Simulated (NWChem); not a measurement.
|  | SMILES | formula | geometry optimised at |
|---|---|---|---|
| A | [Mo](=[O])(=[NH])([NH2])[F] | MoN2H3OF | PBE0/def2-SVP |
| B | [Nb]([Cl])([NH2])([Cl])=[O] | NbNH2OCl2 | PBE0/def2-SVP |
| C | FC[SiH](F)F | CH3F3Si | B3LYP/6-31G* (spherical d) |
| D | C[O][Ge][Cl] | CH3ClGeO, singlet | PBE0/def2-SVP |

Task: Rank by dipole moment, lowest first, as NWChem gives it at M06-2X/def2-SVP; def2 core potentials past Kr. Flexible species stand in one conformer each, which need not be the lowest.

Result: D (1.16 D), C (2.97 D), A (3.35 D), B (3.75 D)
